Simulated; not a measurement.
Reactions of BFH4OSi, SMILES `B[SiH](O)F`.

Computed with an electronic-structure code on PBE0-D4/def2-TZVP structures; ΔE is electronic, products minus reactants. CBS: MP2 limit from def2 TZ/QZ plus the TZ coupled-cluster correction, frozen cores. This one scheme is used for every species. DFT in def2-TZVPP. For Ge outer-core shells are correlated without core-valence functions, which leaves a few kJ/mol of doubt a bond. Scalar relativity is left out up to krypton. Each species was taken in one conformer, which may not be the lowest.

```json
{"reaction": "`B[SiH](O)F` → BH₃ + `O[Si]F`", "PBE0-D4 (kJ/mol)": "120", "CCSD(T)/CBS(def2) (kJ/mol)": "110"}
{"reaction": "`B[SiH](O)F` → `BO` + `F[SiH]`", "PBE0-D4 (kJ/mol)": "146", "CCSD(T)/CBS(def2) (kJ/mol)": "141"}
{"reaction": "`B[SiH](O)F` + `C[SiH3]` → `B[SiH2]C` + `O[SiH2]F`", "PBE0-D4 (kJ/mol)": "-6", "CCSD(T)/CBS(def2) (kJ/mol)": "-7"}
{"reaction": "`B[SiH](O)F` + CH₃OH → `B[SiH](O)OC` + H–F", "PBE0-D4 (kJ/mol)": "38", "CCSD(T)/CBS(def2) (kJ/mol)": "37"}
{"reaction": "`B[SiH](O)F` + `O[SiH2][GeH3]` → `BO[SiH2][GeH3]` + `O[SiH2]F`", "PBE0-D4 (kJ/mol)": "-167", "CCSD(T)/CBS(def2) (kJ/mol)": "-174"}
{"reaction": "`B[SiH](O)F` + SiH₄ → `B[SiH](O)[SiH3]` + H–F", "PBE0-D4 (kJ/mol)": "129", "CCSD(T)/CBS(def2) (kJ/mol)": "148"}
{"reaction": "`B[SiH](O)F` + NH₃ → `B[SiH](N)F` + H₂O", "PBE0-D4 (kJ/mol)": "33", "CCSD(T)/CBS(def2) (kJ/mol)": "35"}
```

Largest T1 diagnostic: 0.015, for `F[SiH]`.

Wall-clock times of runs on species here (2 to 12 atoms): PBE0-D4/def2-TZVPP single point (18 runs), 0.15 to 7 s each; PBE0-D4/def2-TZVP vibrational analysis (16 runs), 0.8 s to 3.3 min each. They ran on 2 to 4 threads of various AMD EPYC, Arm Neoverse and Intel Xeon processors (where recorded). Some hosts were shared with other jobs. The program was a development build.
